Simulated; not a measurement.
The numbers below are computed, except where a source is named.
Rn81+, configuration [He] 2s2 2p1.

Level of theory: scalar-relativistic Kohn-Sham, r2SCAN, spin-polarised, spherical densities, finite nucleus; open shells are filled with parallel spins first (spin-orbit coupling, left out, can overturn this in heavy ions); meta-GGA in the generalised Kohn-Sham scheme; Fermi nuclear charge, rms radius 5.6915 fm (a radial shooting solver on a logarithmic mesh with Libxc functionals).

Energy parts (eV):
| part | energy |
|---|---|
| total | -304586.93 |
| kinetic | 380376.93 |
| electron-nucleus | -691207.58 |
| Hartree | 8854.58 |
| exchange-correlation | -2610.86 |

Orbitals (lengths in bohr, moments of r in powers of bohr; <r^-3> diverges for s and p1/2; r(90%) holds 90 % of the orbital's charge):
| orbital | occ. | eigenvalue (eV) | <r^4> | r(90%) | <1/r> | <r^-3> |
|---|---|---|---|---|---|---|
| 1s up | 1 | -109073.5 | 2.739e-07 | 0.0276 | 109.5 | - |
| 1s down | 1 | -109036.9 | 2.734e-07 | 0.0276 | 109.5 | - |
| 2s up | 1 | -27069.91 | 0.00003350 | 0.0948 | 26.72 | - |
| 2s down | 1 | -27005.18 | 0.00003365 | 0.0949 | 26.67 | - |
| 2p up | 1 | -24479.12 | 0.00002709 | 0.0900 | 23.04 | 39350 |
| 2p down | 0 | -24404.73 | 0.00002727 | 0.0901 | 23.02 | 39250 |
| 3s up | 0 | -11391.32 | 0.0008331 | 0.210 | 11.06 | - |
| 3s down | 0 | -11338.78 | 0.0008201 | 0.209 | 11.15 | - |
| 3p up | 0 | -10632.64 | 0.0008373 | 0.211 | 10.00 | 12130 |
| 3p down | 0 | -10575.69 | 0.0008234 | 0.210 | 10.08 | 12350 |
| 3d up | 0 | -10191.28 | 0.0005130 | 0.188 | 9.465 | 1580 |
| 3d down | 0 | -10149.22 | 0.0005018 | 0.187 | 9.503 | 1591 |

The highest occupied level is 2p up at -24479 eV. The electron density at the nucleus is 3.989e+06 e/bohr^3 (large components only). Summed over all electrons, <r^2> = 0.01322 bohr^2, which gives a Langevin (diamagnetic) susceptibility term of -0.0105 x 10^-6 cm^3/mol.

Cost: the run behind this took 0.1 s of wall time on one thread (processor not recorded).
